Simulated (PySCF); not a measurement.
# Ionisation energy of Es⁸⁴⁺ by level of theory

Es⁸⁴⁺ [Ne] 3s2 3p3 (4S) → Es⁸⁵⁺ [Ne] 3s2 3p2 (3P), as a difference of total energies. Calculation: PySCF 2.14, in an even-tempered Gaussian basis (16 s from 32 bohr⁻², ratio 2.5; 13 p from 42 bohr⁻², ratio 2.5; 4 d from 160 bohr⁻², ratio 2.7; 4 f from 240 bohr⁻², ratio 2.7); scalar relativity by spin-free X2C-1e. Correlated levels: outer shells: 1s2 frozen; virtual orbitals above 40 to 60 times the deepest correlated orbital energy dropped. The calculations carry no spin-orbit coupling.

```csv
method,ionisation energy (eV)
UHF,12577.8
MP2 (outer shells),12578.7
SCS-MP2 (outer shells),12578.4
CCSD (outer shells),12578.7
CCSD(T) (outer shells),12578.7
```

Spin-orbit coupling is strong in these open shells (close to jj coupling). The scalar numbers leave it out and a first-order estimate fails, so it can dominate the gap to the real levels.

The ground level that NIST lists for one species does not belong to the high-spin term computed here, so part of any gap is the choice of state.

Breit and QED terms and the two-electron picture change are absent.

For comparison: 12110 ± 200 eV (theoretical estimate listed by NIST; NIST Atomic Spectra Database, ionization energies).
